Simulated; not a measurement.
Trial structure: H3O2Si2 (charge -1), drawn as [O-][Si@H]1O[SiH2]1.

```xyz
7

O      1.8201     1.4651    -0.2737
O     -0.0246    -0.0894     1.1546
Si    -1.1471    -0.0240    -0.1465
Si     1.0710    -0.0753    -0.1724
H     -1.7940     1.2957    -0.1947
H     -1.8560    -1.3062    -0.2721
H      1.9306    -1.2659    -0.0952
```
Charge -1, spin multiplicity 1.

Calculation: PBE0-D3(BJ)/def2-TZVPD, restricted.

After 10 energy evaluations the energy has fallen by 24.8 kcal/mol and the intended bonds are there. The end point (C1): minimum.

Final geometry:
```xyz
7

O      2.1381     1.3364    -0.2125
O     -0.0338    -0.0041     1.0953
Si    -1.0750    -0.0441    -0.2634
Si     1.1890     0.1292    -0.0681
H     -2.0728     1.0826    -0.1739
H     -1.9619    -1.2673    -0.1913
H      1.8164    -1.2326    -0.1861
```

Another start of this set ends 19.2 kcal/mol lower at this level (O1[SiH-]O[SiH2]1; Cs). Bonds are judged by distance (1.2 times the sum of covalent radii, 1.32 for bridging hydrogen, 1.5 where pieces are held stiffly; atoms across a flat four-ring of two O, N, S or halogen bridges, and doubly bridged s-block atoms, are not joined).
